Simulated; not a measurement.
The numbers below are computed, except where a source is named.
Problem. Coulomb parameter of the 5d shell of the tungsten ion W2+ in the model configuration [Xe] 4f14 5d3 6s1, as a second difference U = [E(n + 0.5) + E(n - 0.5) - 2 E(n)] / (0.5)^2 with all orbitals relaxed. "Bare": the charge of the atom changes with n. "Screened": the 6s shell takes up the change at fixed total charge, which measures U(5d,5d) + U(6s,6s) - 2 U(5d,6s). Level of theory: Dirac Kohn-Sham, PBE, spin-unpolarised, spherical densities, point nucleus; open shells are shared between the two j in proportion to 2j + 1 (a radial shooting solver on a logarithmic mesh with Libxc functionals). Estimate both.

Solution. U(bare) = 10.925 eV, U(screened by 6s) = 0.898 eV.

Run times: 5 timed runs behind this needed 0.33 to 0.35 s of wall time each (median 0.35 s), on one thread (processor not recorded).
